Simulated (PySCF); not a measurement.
C7H12BNO.
Bonds: C1–O2, O2–C3, C3–B4, B4–N5, N5–C6 (aromatic), C6–C7 (aromatic), C7–C8 (aromatic), C8–C9 (aromatic), C9–C10 (aromatic), N5–C10 (aromatic). Hydrogens: H11, H12, H13 on C1; H14, H15 on C3; H16, H17 on B4; H18 on C6; H19 on C7; H20 on C8; H21 on C9; H22 on C10.

Definitions: NICS(0) = −σiso at the ring centroid; NICS(1) = −σiso and NICS(1)zz = −σzz at ±1 Å along the ring normal z. Level: GIAO KT2/pcSseg-1 (PySCF, non-relativistic, gas phase) on the PBE0-D3(BJ)/def2-SVP geometry, one conformer.

Ring bond lengths (Å): N5–C6 1.342, C6–C7 1.387, C7–C8 1.393, C8–C9 1.392, C9–C10 1.388, C10–N5 1.339.

Q: Give the NICS values of each ring in ppm.

A: 
```tsv
ring	type	NICS(0)	NICS(1), two faces	NICS(1)zz, two faces	rms pucker (Å)	centre to ring atoms, mean (Å)
N5–C6–C7–C8–C9–C10	6-membered ring with N; formal bonds all aromatic	-7.6	-10.3 / -10.2	-26.1 / -25.1	0.00	1.37
```

Q: What do they say, and how far can they be read as aromaticity?

A: 
- N5–C6–C7–C8–C9–C10: mean NICS(1)zz -25.6 ppm, shielded. The ring is flat and has no four-coordinate atom; by the NICS criterion it is aromatic.

Q: What does the geometric index give? Use HOMA with the parameters of Krygowski (1993).

A: 
- N5–C6–C7–C8–C9–C10: HOMA 1.00; the largest term is that of N5–C6, α(R − Ropt)² = 0.01. The geometric and the magnetic index point the same way.

Q: Give the inner angles of the rings.

A: 
- N5–C6–C7–C8–C9–C10: N5 119.7°, C6 121.5°, C7 119.2°, C8 118.8°, C9 118.8°, C10 122.0°; sum 720.0° against 720° for a flat convex ring.

Q: How shielded are the nuclei of the rings and their hydrogens (means over atoms taken as equivalent)?

A: 
```csv
atoms,environment,σ isotropic (ppm)
N5,nitrogen bonded to B and 2 C,-11.8
C6 (×2),aromatic CH next to a ring nitrogen,40.9
C7 (×2),aromatic CH carbon,64.7
C8,aromatic CH carbon,52.7
H18 (×2),aromatic hydrogen,22.42
H19 (×2),aromatic hydrogen,24.20
H20,aromatic hydrogen,23.77
```

Q: How do the values depend on the level or the medium?

A: 
```
                                   level  NICS(0), N5–C6–C7–C8–C9–C10  mean NICS(1)zz, N5–C6–C7–C8–C9–C10
                       KT2/pcSseg-1, gas                         -7.6                               -25.6
                      PBE0/pcSseg-1, gas                         -7.9                               -27.2
PBE0/pcSseg-1, IEF-PCM dimethylsulfoxide                         -7.8                               -27.4
         PBE0/pcSseg-1, IEF-PCM methanol                         -7.8                               -27.4
```

The geometry is the same throughout; the continuum's cavity takes Bondi-type radii × 1.2.

Conformer computed: `[CH3:1][O:2][CH2:3][BH2-:4][n+:5]1[cH:6][cH:7][cH:8][cH:9][cH:10]1`: C1–O2–C3–B4 -179°, O2–C3–B4–N5 59°, C3–B4–N5–C6 -69°.

Wall-clock times with 22 atoms in the input: PBE0/pcSseg-1 NMR shielding (3 runs), 49 to 65 s each; KT2/pcSseg-1 NMR shielding, 65 s. They ran on one thread of Arm Neoverse V2. The times give a sense of scale, and aren't a controlled comparison. The hosts were shared, so the times are rough.
